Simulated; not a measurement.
`[SiH3][AlH][Br]` + `[AlH2][SH]` → `[AlH2][S][AlH][SiH3]` + HBr  (ligand exchange at the Al–Br bond)

Program: an electronic-structure code. Geometries: PBE0-D4/def2-TZVP. ΔE: electronic, gas phase. CCSD(T)/CBS adds triple-zeta CCSD(T) − MP2 to the extrapolated MP2 energy (def2 sets, frozen cores). This one scheme is used for every species. Functionals use def2-TZVPP. For Br outer-core shells are correlated without core-valence functions, which leaves a few kJ/mol of doubt a bond. Scalar relativity is left out up to krypton. Each species was taken in one conformer, which may not be the lowest. Close contacts that the SMILES don't draw, and that count in the energies: H···Al 2.01 Å in `[AlH2][S][AlH][SiH3]`.

`[SiH3][AlH][Br]`:

```xyz
7

Si    0.861   -0.304   -0.629
Al   -1.078    0.143    0.792
Br   -1.490    2.301    1.336
H     1.897    0.753   -0.488
H     0.430   -0.344   -2.056
H     1.478   -1.622   -0.309
H    -2.098   -0.927    1.355
```

`[AlH2][SH]`:

Z-matrix (Å, degrees):
```
Al
S 1 2.181
H 1 1.579 2 116.5
H 1 1.581 2 118.9 3 -180.0
H 2 1.344 1 93.7 3 180.0
```

`[AlH2][S][AlH][SiH3]`:

```xyz
10

Al   -0.004    1.727    0.123
S    -1.775    1.000    1.279
Al   -0.996   -1.003    1.178
Si    0.552   -1.060   -0.734
H     1.404    1.502    0.826
H    -0.253    2.825   -0.987
H    -1.454   -2.227    2.063
H     2.010   -1.282   -0.560
H     0.443    0.369   -1.285
H     0.073   -1.850   -1.903
```

HBr:

Z-matrix (Å, degrees):
```
Br
H 1 1.420
```

| level | ΔE (kcal/mol) |
| --- | --- |
| LDA (SPW92) | 3.9 |
| PBE0-D4 | 7.2 |
| PBE-QIDH | 8.6 |
| PBE0 | 8.8 |
| HF/def2-SVP | 18.3 |
| CCSD(T)/def2-SVP | 10.5 |
| SCS-MP2/def2-TZVPP | 10.7 |
| MP2/def2-QZVPP | 9.0 |

Task: What does CCSD(T)/CBS give? (Estimate.)

Result: The calculation gave: +9.2 kcal/mol. The listed levels differ from it by -5.3, -2.0, -0.6, -0.4, 9.1, 1.3, 1.5, -0.2 kcal/mol.

Largest T1 diagnostic among the species: 0.013.

Leaving LDA and LC-ωPBE aside and taking each functional with its dispersion term where it has one, the values, not all of them listed here, spread over 5.6 kcal/mol, from revPBE-D4 to B2PLYP. LDA lies −4.4 kcal/mol from PBE without D4. At CCSD(T), def2-SVP lies +1.3 kcal/mol from the extrapolated value and def2-TZVPP +0.0 kcal/mol.

CCSD(T)/CBS has its own doubt, a few kJ/mol and more with outer-core shells, so smaller differences from it don't rank the levels.

Wall times of runs on species here (2 to 10 atoms): CCSD(T)/def2-SVP single point (4 runs), 0.45 to 4.2 s each; PBE-D4/def2-TZVPP single point (4 runs), 0.55 to 6 s each; LC-wPBE/def2-TZVPP single point (3 runs), 0.55 to 6 s each; PBE0-D4/def2-TZVP relaxation (4 runs), 2.5 s to 2.3 min each; MP2/def2-QZVPP single point (2 runs), 16 to 48 s each; PBE0-D4/def2-TZVP vibrational analysis (4 runs), 3.5 s to 4.4 min each. They ran on 2 threads of various AMD EPYC and Arm Neoverse processors (where recorded). Some hosts were shared with other jobs. The program was a development build.
